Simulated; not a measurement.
Born–Oppenheimer molecular dynamics of ClFH₄O₂Si (9 atoms, charge 0, multiplicity 1). It starts at the highest image of a converged band. Of that band: Neighbouring images differ by up to 1.9 eV, so the band resolves the path poorly. A vibrational analysis at the climbing image gives one clearly imaginary mode, 1348i cm⁻¹: a first-order saddle point.

Method: RKS B3LYP-D4/def2-SVP.

- ensemble: NVE (velocity Verlet)
- time step: 0.5 fs
- steps asked: 200
- starting velocities drawn for: 100 K
- seed: 10384

First frame:

```xyz
9
Properties=species:S:1:pos:R:3
Si 0.007 -0.242 -0.072
H 0.699 0.345 1.345
F 1.437 -0.102 -0.825
O -1.055 1.016 -0.028
H -1.728 0.963 -0.722
Cl -0.958 -1.466 -1.527
O -0.006 -1.580 1.162
H 0.183 -2.519 0.983
H 0.593 -0.727 1.651
```

(1) What does the run give?

(2) What happens to the structure?

(3) How do temperature and energy run in time?

Results:

(1) The run went to its last step.

| Item | Value |
| --- | --- |
| steps done | 200 |
| time covered | 100 fs |
| mean temperature over the second half | 1092 K |
| spread of the potential energy over the second half | 23.2 meV per atom |
| mean potential energy of the second half above the start | -99.8 meV per atom |

The conserved energy stayed within 0.088 meV per atom of its start (net change -0.026 meV per atom), so the integration is sound. The kinetic energy rose, since the run started high on the potential surface and went downhill. It ends in pieces (ClFH2OSi + H2O), so much of that is their flight and rotation, not heat. A run of 0.1 ps of so small a system gives no equilibrium averages. The orbitals stay closed-shell, which can raise the energy where a bond breaks towards radicals; this wasn't checked here.

(2) Between its relaxed ends the band would form Si1–O7, H2–H9 and break Si1–H2, O7–H9. These pairs go: Si1–O7 1.82 → 3.47 Å, H2–H9 1.12 → 3.60 Å, Si1–H2 1.68 → 1.50 Å, O7–H9 1.15 → 0.96 Å. In the last frame they stand as before the step (other bonds may differ from the relaxed reactants and products). It ends as ClFH2OSi + H2O. Pairs count as bonded within 1.25 times the sum of covalent radii (0.12 Å more for H–H). Another seed would give other details.

(3) 
```csv
time (fs),T (K),potential energy less start (eV),conserved less start (meV/atom)
0,100,0.000,0.00
8,79,0.019,0.01
16,307,-0.187,0.02
24,590,-0.443,0.04
32,776,-0.611,0.03
40,815,-0.648,-0.02
48,696,-0.539,-0.01
56,748,-0.586,-0.02
64,941,-0.761,-0.04
72,1189,-0.986,-0.04
80,1194,-0.990,0.00
88,1240,-1.031,0.04
96,1339,-1.121,0.01
```

Run time: 9.3 min on 2 threads of AMD EPYC 7R43 64-Core Processor (Zen 3), with other jobs on the host, peak memory 0.23 GiB.
